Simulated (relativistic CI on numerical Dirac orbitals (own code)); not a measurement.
# Cn84+: computed level list

Calculated at this level of theory: Dirac-Coulomb-Breit CI, KLI orbitals optimised for each configuration, a model potential for QED, unscaled Slater integrals (own radial code, finite nucleus).

CI space (outside the closed core [Ne] 3s2): 3p6 3d10, 3p6 3d9 4s, 3p6 3d9 4p, 3p6 3d9 4d, 3p5 3d10 4s, 3p6 3d9 4f, 3p6 3d8 4s2, 3p6 3d8 4s 4p, 3p5 3d10 4p, 3p6 3d8 4s 4d, 3p6 3d9 5s, 3p6 3d8 4p2, 3p5 3d9 4s2, 3p5 3d10 4d, 3p6 3d9 5p, 3p5 3d10 4f. Levels of other configurations are missing.

```
No.  Configuration  Term  J   E (Ry)    %  Next component (%)  Landé g
  1       3p6 3d10    1S  0    0.000  100                             
  2     3p6 3d9 4s    3D  3  289.894  100                        1.306
  3     3p6 3d9 4s    1D  2  290.190   59               41 3D    1.038
  4     3p6 3d9 4p   3P°  2  304.923   49              35 3D°    1.262
  5     3p6 3d9 4p   3F°  3  305.020   45              33 1F°    1.083
  6     3p6 3d9 4s    3D  1  324.848  100                        0.465
  7     3p6 3d9 4s    3D  2  324.994   59               41 1D    1.070
  8     3p6 3d9 4p   3F°  2  339.771   75              20 1D°    0.735
  9     3p6 3d9 4p   3D°  1  340.344   50              33 1P°    0.802
 10    3p5 3d10 4s   3P°  2  374.587   88    6 3p6 3d9 4p 1D°    1.435
 11    3p5 3d10 4s   1P°  1  374.900   56              28 3P°    1.126
 12     3p6 3d9 4p   3F°  4  377.827  100                        1.226
 13     3p6 3d9 4p   3D°  3  378.526   71              27 1F°    1.214
 14     3p6 3d9 4p   1D°  2  378.627   41              37 3P°    1.218
 15     3p6 3d9 4p   1P°  1  378.999   50              25 3P°    1.076
 16    3p5 3d10 4p    3P  1  389.552   47               29 3S    1.478
 17    3p5 3d10 4p    3D  2  390.044   49               33 1D    1.137
 18     3p6 3d9 4d    3G  4  398.347   50               40 1G    1.025
 19     3p6 3d9 4d    3P  1  398.544   46               32 3S    1.484
 20     3p6 3d9 4d    3D  2  398.884   49               26 3P    1.147
 21     3p6 3d9 4d    3F  3  398.921   50               23 1F    1.060
 22     3p6 3d9 4d    1P  1  411.131   56               27 3S    1.163
 23     3p6 3d9 4d    3G  5  411.315  100                        1.179
 24     3p6 3d9 4d    3D  3  411.908   61               36 1F    1.177
 25     3p6 3d9 4d    1D  2  412.101   48               44 3P    1.173
 26     3p6 3d9 4d    3F  4  412.146   80               20 1G    1.179
 27     3p6 3d9 4p   3P°  0  412.454  100                             
 28     3p6 3d9 4p   3F°  3  412.959   53              40 1F°    1.043
 29     3p6 3d9 4p   3P°  1  412.970   52              41 3D°    1.032
 30     3p6 3d9 4p   3D°  2  413.351   53              20 1D°    1.043
 31     3p6 3d9 4d    3P  0  415.968   61               39 1S         
 32     3p6 3d9 4f   3P°  0  430.923  100                             
 33     3p6 3d9 4f   3P°  1  431.454   63              36 3D°    1.114
 34     3p6 3d9 4f   3H°  5  431.728   52              43 1H°    1.005
 35     3p6 3d9 4f   3D°  2  432.077   53              29 3F°    1.030
 36     3p6 3d9 4f   3F°  3  432.453   53              19 3G°    1.024
 37     3p6 3d9 4f   3G°  4  432.534   51              27 1G°    1.009
 38     3p6 3d9 4d    3G  3  433.190   82               16 1F    0.775
 39     3p6 3d9 4d    3D  1  433.220   55               36 1P    0.783
 40     3p6 3d9 4d    3F  2  434.037   67               29 1D    0.776
 41     3p6 3d9 4f   3H°  6  435.826  100                        1.147
 42     3p6 3d9 4f   1D°  2  436.084   53              30 3P°    1.111
 43     3p6 3d9 4f   3F°  4  436.693   65              32 1G°    1.141
 44     3p6 3d9 4f   3G°  5  436.891   83              16 1H°    1.147
 45     3p6 3d9 4f   3D°  3  436.996   46              46 1F°    1.124
```

Energies count from the lowest computed level; ° marks odd parity.

The mean weight of the leading LS term, summed over parents, in these 45 levels is 65 %, and that of the leading jj configuration (from the same eigenvectors) 98 %, so jj coupling describes them better and the LS labels are nominal.

At this charge energies of transitions that change n are usually good to better than 1 %, and those within a shell (Δn = 0) to a few per cent.

LS names give the leading component of a level, which can be under half, so a name can repeat, a term be missing and a line seem to break the LS rules.

The run behind this took 1.4 s of wall time on one thread (processor not recorded).
